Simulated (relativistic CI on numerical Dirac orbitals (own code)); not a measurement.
Computed by Dirac-Coulomb-Breit CI, separate exchange-only KLI orbitals for each configuration, model QED (radiative potential, 1s self-energy scaled to tabulated hydrogen-like ionisation energies), unscaled Slater integrals (own radial code, finite nucleus).

The strongest absorption lines from the ground level of an ion, among the configurations computed and to levels below about 843 eV (vacuum wavelength in Å, gf): 27.718 (1.8), 27.778 (2.4), 27.829 (3.7), 29.368 (0.079), 34.045 (0.66), 45.587 (2.6), 46.380 (1.3), 50.126 (0.15).

(1) Which ion is it?
A. Fr50+
B. Bi48+
C. Pa56+
D. Fr52+

Answers

(1) D. Fr52+ has 35 electrons and the ground level 4s2.4p5 2P°_3/2; the strongest line goes to 4s2.4p4.4d 2D_5/2. The pattern of lines fixes the number of electrons, and along that sequence the line energies rise steadily with the charge (about as its square where n changes within one kind of shell, about linearly where n is kept but much faster in heavy ions where fine structure, which grows about as Z⁴, sets the gap, and irregularly where shells cross), which fixes Z. Configurations outside the model, such as inner-shell arrays, can give stronger lines. At this charge energies of transitions that change n are usually good to better than 1 %, and those within a shell (Δn = 0) to a few per cent.

LS names give the leading component of a level, which can be under half, so a name can repeat, a term be missing and a line seem to break the LS rules.

Timing: the run behind this took 1.6 s of wall time on one thread of Arm Neoverse V2. The host was shared, so the time is rough.
